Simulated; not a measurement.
The numbers below are computed, except where a source is named.
Es50+, 49 electrons, occupied as [Kr] 4d9.5 4f3 5d0.5 (fractional occupations, a model configuration).

Code: a radial shooting solver on a logarithmic mesh with Libxc functionals. Model: scalar-relativistic Kohn-Sham, exchange-only B88, spin-polarised, spherical densities, point nucleus; open shells are filled with parallel spins first (spin-orbit coupling, left out, can overturn this in heavy ions).

Energy parts (hartree):
part                   energy
total             -32125.2267
kinetic            39610.1166
electron-nucleus  -78338.6890
Hartree             7042.3460
exchange            -439.0003

Orbitals (lengths in bohr, moments of r in powers of bohr; <r^-3> diverges for s and p1/2; r(90%) holds 90 % of the orbital's charge):
orbital  occ.  eigenvalue (hartree)  r(90%)  <r^-3>
1s up       1             -5210.417  0.0227       -
1s down     1             -5210.416  0.0227       -
2s up       1             -1073.537  0.0801       -
2s down     1             -1073.491  0.0801       -
2p up       3             -881.7629  0.0799   65460
2p down     3             -881.7208  0.0799   65460
3s up       1             -341.1037   0.193       -
3s down     1             -340.8644   0.193       -
3p up       3             -288.5817   0.205   16600
3p down     3             -288.3195   0.205   16630
3d up       5             -249.0647   0.193    1712
3d down     5             -248.8451   0.193    1714
4s up       1             -146.4983   0.384       -
4s down     1             -146.1172   0.384       -
4p up       3             -128.1011   0.414    5271
4p down     3             -127.7503   0.414    5253
4d up       5             -112.5790   0.424   529.8
4d down   4.5             -112.2236   0.424   527.8
4f up       3             -98.51883   0.399   131.2
4f down     0             -98.11030   0.400   131.0
5s up       0             -80.08645   0.665       -
5s down     0             -79.80918   0.665       -
5p up       0             -72.23086   0.713    2154
5p down     0             -71.95896   0.714    2150
5d up     0.5             -65.20091   0.745   219.4
5d down     0             -64.93047   0.745   219.1
5f up       0             -58.88148   0.752   54.41
5f down     0             -58.61345   0.753   54.50
6d up       0             -42.95790    1.14   115.8

The highest occupied level is 5d up at -1774.2 eV. The configuration is held as typed, so some empty levels lie below it. Spin moment in Bohr magnetons: 4. Summed over all electrons, <r^2> = 2.431 bohr^2, which gives a Langevin (diamagnetic) susceptibility term of -1.93 x 10^-6 cm^3/mol. The density falls to 0.001 e/bohr^3 at r = 1.06 bohr.

Timing: the run behind this took 0.24 s of wall time on one thread (processor not recorded).
